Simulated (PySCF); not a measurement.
A ladder of Hamiltonians for Bk(79+) (berkelium, charge +79)

Occupied: 1s1/2, 2s1/2, 2p1/2, 2p3/2, 3s1/2, 3p1/2, 3p3/2. Hartree-Fock calculated with PySCF 2.14 in an even-tempered Gaussian basis (16 s from 14 bohr⁻², ratio 2.7; 14 p from 17 bohr⁻², ratio 2.7), Gaussian nucleus throughout. NR is non-relativistic, sf-X2C the spin-free one-electron X2C Hamiltonian, X2C adds the bare one-electron spin-orbit term, X2C-SNSO screens it by Boettger's factors, DC is four-component Dirac-Coulomb, and the Gaunt and Breit terms are added at first order (total energies over the DC spinors, levels after relaxing the spinors in that mean field). QED terms are absent. Levels marked empty are virtual spinors of this ion; the basis has s and p functions only, so 3d, which can lie below the n = 4 levels, is absent.

```
   level (eV)         NR     sf-X2C        X2C   X2C-SNSO
        1s1/2  -119788.0  -139608.1  -139499.9  -139505.1
        2s1/2   -26644.3   -32419.8   -32387.6   -32389.1
        2p1/2   -26080.1   -27780.3   -31674.1   -31563.6
        2p3/2   -26080.1   -27780.3   -26469.7   -26494.6
        3s1/2   -10944.5   -12722.6   -12713.1   -12713.5
        3p1/2   -10702.4   -11379.6   -12410.5   -12382.0
        3p3/2   -10702.4   -11379.6   -11020.1   -11027.1
4s1/2 (empty)    -5786.5    -6477.5    -6475.0    -6475.1
4p1/2 (empty)    -5686.8    -5984.3    -6371.5    -6360.8
4p3/2 (empty)    -5686.8    -5984.3    -5850.0    -5852.5
```

Where do the four-component calculations put these levels?

1s1/2: DC -139745.0, DC+Gaunt -139109.7, DC+Breit -139155.3; 2s1/2: DC -32430.4, DC+Gaunt -32351.1, DC+Breit -32358.0; 2p1/2: DC -31601.8, DC+Gaunt -31474.3, DC+Breit -31484.8; 2p3/2: DC -26521.3, DC+Gaunt -26445.7, DC+Breit -26456.5; 3s1/2: DC -12723.9, DC+Gaunt -12703.9, DC+Breit -12706.3; 3p1/2: DC -12392.3, DC+Gaunt -12360.4, DC+Breit -12363.9; 3p3/2: DC -11033.4, DC+Gaunt -11013.8, DC+Breit -11017.3; 4s1/2 (empty): DC -6478.7, DC+Gaunt -6471.0, DC+Breit -6472.1; 4p1/2 (empty): DC -6364.7, DC+Gaunt -6352.5, DC+Breit -6354.1; 4p3/2 (empty): DC -5854.6, DC+Gaunt -5847.3, DC+Breit -5848.8 (eV).

```tsv
Hamiltonian	E (hartree)	E − E(DC) (hartree)	CPU seconds
NR	-21305.9312	2935.4306	0.21
sf-X2C	-24104.8317	136.5301	0.19
X2C	-24228.3428	13.0190	0.21
X2C-SNSO	-24222.4786	18.8832	0.22
DC	-24241.3618	0.0000	8.3
DC+Gaunt	-24198.9985	42.3633	14
DC+Breit	-24202.9344	38.4273	38
```

Weight of the small component: 1s1/2 0.144, 2s1/2 0.0349, 2p1/2 0.0349, 2p3/2 0.0291, 3s1/2 0.0134, 3p1/2 0.0133, 3p3/2 0.0117, 4s1/2 0.00644, 4p1/2 0.00653, 4p3/2 0.00572.

Koopmans' value for the highest occupied level at DC+Breit: 11017.3 eV, against an ionisation energy of 11020 ± 140 eV (theoretical estimate listed by NIST; NIST Atomic Spectra Database, ionization energies); the former lacks relaxation, correlation, QED and recoil.

The whole ladder took 63 s of wall time on 1 thread of Intel(R) Xeon(R) 6975P-C (shared host), launched as `OMP_NUM_THREADS=1 python relrun2.py TASK.json OUT` (a driver that calls PySCF for each Hamiltonian).
